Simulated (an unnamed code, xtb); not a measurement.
# Ligand exchange: GaH(CH3)2 + C2H7AlS → GaH(CH3)(SH) + C3H9Al

Gas-phase species: GaH(CH3)2, singlet; C2H7AlS `C[CH2][AlH][SH]`, singlet; GaH(CH3)(SH), singlet; C3H9Al `C[CH2][AlH][CH3]`, singlet. The partners trade CH3 for SH: Ga–CH3 and Al–SH bonds give way to Ga–SH and Al–CH3.

Shapes, held fixed at every level: PBE0-D4/def2-TZVP. Flexible molecules stand in one conformer, not always the lowest. Programs: unnamed code, xtb 6.7.1. Electronic energies: no zero-point or thermal term.

Problem. Estimate ΔE of this reaction.

Solution. The highest level, CCSD(T)/def2-TZVPP, gives ΔE = +10.7 kJ/mol; the levels span -6.8 to +12.1. They disagree on the sign: 8 of 9 are positive. The column of differences is taken from that level and isn't an error. No measured value is set beside it here. Relativity is left out for Ga. Outer-core shells of Ga are correlated, in sets that cover them unevenly.

```
              level                    kind  ΔE (kJ/mol)  less CCSD(T)/def2-TZVPP
           GFN2-xTB          semi-empirical         -6.8                    -17.5
      HF/def2-TZVPP            Hartree–Fock         +5.7                     -5.0
B3LYP-D4/def2-TZVPP           global hybrid         +6.2                     -4.5
BHLYP-D4/def2-TZVPP           global hybrid         +6.6                     -4.1
 wB97M-V/def2-TZVPP  range-separated hybrid         +8.2                     -2.5
  B2PLYP/def2-TZVPP           double hybrid         +7.5                     -3.2
     MP2/def2-TZVPP     perturbation theory        +12.1                     +1.4
    CCSD/def2-TZVPP   coupled cluster or CI        +10.6                     -0.1
 CCSD(T)/def2-TZVPP   coupled cluster or CI        +10.7                      0.0
```

Timing: 31 timed runs behind this, on 1 to 4 threads of various AMD EPYC and Intel Xeon processors (where recorded). For example: PBE0-D4/def2-TZVP vibrational analysis in the unnamed code (3 runs, 8 to 13 atoms), 2 to 6.4 min each on 2 to 4 threads. Some hosts were shared with other jobs. The unnamed code was a development build.
